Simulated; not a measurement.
Values are calculated unless marked as measured or tabulated.
Ge2+, configuration [Ar] 3d10 4d2 (not the ground configuration).

Code: a radial shooting solver on a logarithmic mesh with Libxc functionals. Model: Dirac Kohn-Sham, LDA (Slater exchange, Perdew-Wang correlation), spin-unpolarised, spherical densities, point nucleus; open shells are shared between the two j in proportion to 2j + 1.

Energy parts (hartree):
| part | energy |
|---|---|
| total | -2093.52798 |
| kinetic | 2137.09965 |
| electron-nucleus | -5023.88323 |
| Hartree | 869.01324 |
| exchange-correlation | -75.75764 |

Orbitals (lengths in bohr, moments of r in powers of bohr; r(max) is where P^2 peaks; r(90%) holds 90 % of the orbital's charge):
| orbital | occ. | eigenvalue (hartree) | r(90%) | r(max) | <r> | small-component weight |
|---|---|---|---|---|---|---|
| 1s1/2 | 2 | -403.1024 | 0.0841 | 0.03077 | 0.04706 | 1.34e-02 |
| 2s1/2 | 2 | -51.40844 | 0.325 | 0.1764 | 0.2101 | 2.59e-03 |
| 2p1/2 | 2 | -45.90241 | 0.297 | 0.1391 | 0.1814 | 2.58e-03 |
| 2p3/2 | 4 | -44.73302 | 0.302 | 0.1421 | 0.1850 | 2.53e-03 |
| 3s1/2 | 2 | -7.27048 | 0.936 | 0.5432 | 0.6251 | 5.94e-04 |
| 3p1/2 | 2 | -5.45262 | 0.984 | 0.5376 | 0.6397 | 5.46e-04 |
| 3p3/2 | 4 | -5.29490 | 1.00 | 0.5461 | 0.6504 | 5.31e-04 |
| 3d3/2 | 4 | -2.19441 | 1.21 | 0.4998 | 0.7195 | 4.06e-04 |
| 3d5/2 | 6 | -2.17251 | 1.22 | 0.5027 | 0.7242 | 4.02e-04 |
| 4s1/2 | 0 | -1.31643 | 2.71 | 1.607 | 1.844 | 9.26e-05 |
| 4p1/2 | 0 | -0.94369 | 3.19 | 1.839 | 2.144 | 6.99e-05 |
| 4p3/2 | 0 | -0.92933 | 3.23 | 1.866 | 2.172 | 6.85e-05 |
| 4d3/2 | 0.8 | -0.46001 | 4.84 | 2.800 | 3.235 | 3.54e-05 |
| 4d5/2 | 1.2 | -0.45878 | 4.86 | 2.810 | 3.244 | 3.53e-05 |

The highest occupied level is 4d5/2 at -12.484 eV. The configuration is held as typed, so some empty levels lie below it. Summed over all electrons, <r^2> = 34.88 bohr^2, which gives a Langevin (diamagnetic) susceptibility term of -27.6 x 10^-6 cm^3/mol.

Run time: the run behind this took 0.16 s of wall time on one thread (processor not recorded).
